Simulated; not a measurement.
All-electron atom: Eu III in [Kr] 4d10 4f7 5s1.75 5p6 6s0.25 (fractional occupations, a model configuration). All-electron calculation, scalar-relativistic Kohn-Sham, PBE, spin-polarised, spherical densities, finite nucleus; open shells are filled with parallel spins first (spin-orbit coupling, left out, can overturn this in heavy ions); Fermi nuclear charge, rms radius 5.1115 fm. Program: a radial shooting solver on a logarithmic mesh with Libxc functionals.

Unscreened Slater integrals over Kohn-Sham orbitals (eV). They are taken over the spin-up orbitals. Empty in this configuration: 5d.

\begin{tabular}{lr}
integral & value \\ \hline
F0(6s,6s) & 7.0298 \\
F0(6s,4f) & 9.0926 \\
G3(6s,4f) & 0.41383 \\
F0(6s,5p) & 8.6350 \\
G1(6s,5p) & 0.74623 \\
F0(6s,5s) & 8.7914 \\
G0(6s,5s) & 0.41304 \\
F0(6s,5d) & 7.9793 \\
G2(6s,5d) & 2.4674 \\
F0(4f,4f) & 27.527 \\
F2(4f,4f) & 12.730 \\
F4(4f,4f) & 7.9188 \\
F6(4f,4f) & 5.6779 \\
F0(4f,5p) & 18.198 \\
F2(4f,5p) & 6.5134 \\
G2(4f,5p) & 3.6784 \\
G4(4f,5p) & 2.7802 \\
F0(4f,5s) & 20.421 \\
G3(4f,5s) & 4.1752 \\
F0(4f,5d) & 12.911 \\
F2(4f,5d) & 3.3240 \\
F4(4f,5d) & 1.6614 \\
G1(4f,5d) & 1.8196 \\
G3(4f,5d) & 1.3841 \\
G5(4f,5d) & 1.0329 \\
F0(5p,5p) & 15.377 \\
F2(5p,5p) & 8.2828 \\
F0(5p,5s) & 16.469 \\
G1(5p,5s) & 10.997 \\
F0(5p,5d) & 11.888 \\
F2(5p,5d) & 5.5743 \\
G1(5p,5d) & 6.4067 \\
G3(5p,5d) & 3.9367 \\
F0(5s,5s) & 17.903 \\
F0(5s,5d) & 12.320 \\
G2(5s,5d) & 3.9313 \\
F0(5d,5d) & 10.104 \\
F2(5d,5d) & 5.2165 \\
F4(5d,5d) & 3.4212 \\
\end{tabular}

Derived for the open shells (J is the average intra-shell exchange parameter used in DFT+U). 4f: F4/F2 = 0.622, F6/F2 = 0.446, J = (286 F2 + 195 F4 + 250 F6)/6435 = 1.026 eV.

Timing: the run behind this needed 0.37 s of wall time on one thread of Arm Neoverse N1. The host was shared with other jobs, which can slow a run.
